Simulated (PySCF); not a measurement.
## (OMe)3Zr-O-SiH3: 2 charge schemes on one density

Compound: (OMe)3Zr-O-SiH3, C3H12O4SiZr (singlet state).
Cartesian coordinates in Å at the PBE0-D3(BJ)/def2-SVP level; atoms count from 1:
```
atom  x, y, z in Å
Zr1   -0.0596    0.0028    0.0001
O2    -1.1918   -1.2560    0.9174
C3    -2.0426   -2.0678    1.6408
O4    -0.9602    0.6595   -1.5694
C5    -1.6624    1.1608   -2.6475
O6     0.3706    1.4682    1.1730
C7     0.6362    2.5563    1.9807
O8     1.6048   -0.8913   -0.5410
Si9    3.0203   -1.6319   -0.9517
H10   -3.0023   -2.2130    1.1130
H11   -2.2665   -1.6332    2.6320
H12   -1.5958   -3.0647    1.8062
H13   -2.6894    0.7543   -2.6812
H14   -1.7376    2.2624   -2.5995
H15   -1.1671    0.9000   -3.6000
H16   -0.1234    2.6597    2.7766
H17    0.6422    3.4957    1.3988
H18    1.6225    2.4578    2.4691
H19    3.8412   -1.9101    0.2681
H20    2.7532   -2.9304   -1.6454
H21    3.8210   -0.7632   -1.8698
```

Density: PBE0/pcSseg-1 (def2-TZVP on Zr) (PySCF); schemes: Mulliken and ESP-fitted. Isolated species at its PBE0-D3(BJ)/def2-SVP geometry, gas phase. Atoms past krypton carry effective core potentials; spin–orbit coupling is left out.

Q: What partial charge does each atom carry?

A: In e:

| atom | environment | Mulliken | ESP-fitted |
| --- | --- | --- | --- |
| Zr1 | zirconium bonded to 4 O | +1.646 | +1.016 |
| O2 | oxygen bonded to C and Zr | -0.707 | -0.323 |
| C3 | carbon bonded to O and 3 H | +0.002 | -0.223 |
| O4 | oxygen bonded to C and Zr | -0.707 | -0.319 |
| C5 | carbon bonded to O and 3 H | +0.002 | -0.225 |
| O6 | oxygen bonded to C and Zr | -0.707 | -0.304 |
| C7 | carbon bonded to O and 3 H | +0.002 | -0.253 |
| O8 | oxygen bonded to Si and Zr | -0.815 | -0.490 |
| Si9 | silicon bonded to O and 3 H | +0.725 | +0.526 |
| H10 | hydrogen on C3 | +0.104 | +0.102 |
| H11 | hydrogen on C3 | +0.104 | +0.103 |
| H12 | hydrogen on C3 | +0.106 | +0.108 |
| H13 | hydrogen on C5 | +0.104 | +0.103 |
| H14 | hydrogen on C5 | +0.104 | +0.103 |
| H15 | hydrogen on C5 | +0.106 | +0.108 |
| H16 | hydrogen on C7 | +0.104 | +0.109 |
| H17 | hydrogen on C7 | +0.105 | +0.111 |
| H18 | hydrogen on C7 | +0.106 | +0.114 |
| H19 | hydrogen on Si9 | -0.129 | -0.122 |
| H20 | hydrogen on Si9 | -0.128 | -0.122 |
| H21 | hydrogen on Si9 | -0.129 | -0.122 |

Mean size of the charges over all atoms: Mulliken 0.316 e, ESP-fitted 0.238 e. Each set sums to the total charge, 0, to within 0.001 e. The Mulliken scheme gives each basis function's population to the atom it is centred on and halves the overlap population of two atoms between them. The ESP scheme fits charges at the nuclei, held to the total charge, to the electrostatic potential on points at 1.4 to 2.0 times the van der Waals radii.

Lowest charge. All schemes agree: Mulliken O8 (-0.815); ESP-fitted O8 (-0.490).

Highest charge. All schemes agree: Mulliken Zr1 (+1.646); ESP-fitted Zr1 (+1.016).

Q: Sum the charges by element, for elements with more than one atom.

A: 
```
element  atoms  Mulliken  ESP-fitted
      O      4    -2.935      -1.437
      C      3    +0.005      -0.700
      H     12    +0.558      +0.595
```

Q: How many electrons does the Mulliken scheme count on C3?

A: Z − q = 6 − (+0.002) = 5.998.

The PBE0/pcSseg-1 Zr:def2-TZVP NMR shielding run behind this (21 atoms in its input) took 1.8 min on one thread of Arm Neoverse V1, with a peak memory of 1.3 GiB. The host was shared with other jobs, which can slow a run.
